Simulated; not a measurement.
Results of a calculation; reference values are marked as such.
Cf IV, configuration [Rn] 5f9.

Level of theory: non-relativistic Kohn-Sham, PBE, spin-polarised, spherical densities, point nucleus; open shells are filled with parallel spins first (spin-orbit coupling, left out, can overturn this in heavy ions); relativity is left out, which matters for an element this heavy (a radial shooting solver on a logarithmic mesh with Libxc functionals).

Energy parts (eV):
total: -811454.83
kinetic: 811302.96
electron-nucleus: -1922798.63
Hartree: 313168.34
exchange-correlation: -13127.50

Orbitals (lengths in bohr, moments of r in powers of bohr; <r^-3> diverges for s and p1/2; r(max) is where P^2 peaks):
orbital  occ.  eigenvalue (eV)  <r^-3>   r(max)
1s down     1        -114574.6       -  0.01024
1s up       1        -114574.6       -  0.01024
2s up       1        -20149.85       -  0.05532
2s down     1        -20149.78       -  0.05532
2p up       3        -19538.54   34280  0.04278
2p down     3        -19538.50   34280  0.04278
3s up       1        -5202.347       -   0.1489
3s down     1        -5201.383       -   0.1489
3p up       3        -4899.059    7868   0.1393
3p down     3        -4898.173    7869   0.1393
3d up       5        -4332.341    1442   0.1083
3d down     5        -4331.689    1442   0.1083
4s up       1        -1373.680       -   0.3221
4s down     1        -1373.326       -   0.3221
4p up       3        -1230.468    2096   0.3182
4p down     3        -1230.089    2096   0.3182
4d up       5        -962.5926   356.1   0.3047
4d down     5        -962.1324   356.0   0.3048
4f up       7        -588.9158   95.06   0.2552
4f down     7        -588.1794   95.05   0.2553
5s up       1        -321.8547       -   0.6514
5s down     1        -318.7912       -   0.6505
5p up       3        -264.1137   526.8   0.6678
5p down     3        -260.9425   529.9   0.6668
5d up       5        -161.8668   76.06   0.7075
5d down     5        -158.5114   76.52   0.7061
6s up       1         -65.1632       -    1.386
6s down     1         -63.2324       -    1.397
6p up       3         -48.6642   84.66    1.508
6p down     3         -47.1464   80.30    1.525
5f up       7         -42.0056   11.73   0.8284
5f down     2         -38.7985   11.56   0.8273
6d up       0         -24.8307   7.284    1.925
6d down     0         -24.1314   6.737    1.961
7s up       0         -20.5102       -    3.181
7s down     0         -20.2258       -    3.222

The highest occupied level is 5f down at -38.799 eV. Spin moment in Bohr magnetons: 5. For comparison, the ionisation energy in NIST's Atomic Spectra Database is 37.7 eV (semi-empirical). In exact Kohn-Sham theory the highest level is minus the ionisation energy, but local and semilocal functionals leave it too shallow, through self-interaction and a potential that decays too fast; potentials with the right tail come closer. Summed over all electrons, <r^2> = 51.52 bohr^2, which gives a Langevin (diamagnetic) susceptibility term of -40.8 x 10^-6 cm^3/mol. The density falls to 0.001 e/bohr^3 at r = 3.43 bohr. The spin density at the nucleus is -0.049 e/bohr^3 (1s 0.003, 2s -0.396, 3s -0.896, 4s 0.017, 5s -3.190, 6s 4.411).

The calculation behind this took 0.37 s (wall time) on one thread of Arm Neoverse N1. The host was shared with other jobs, which can slow a run.
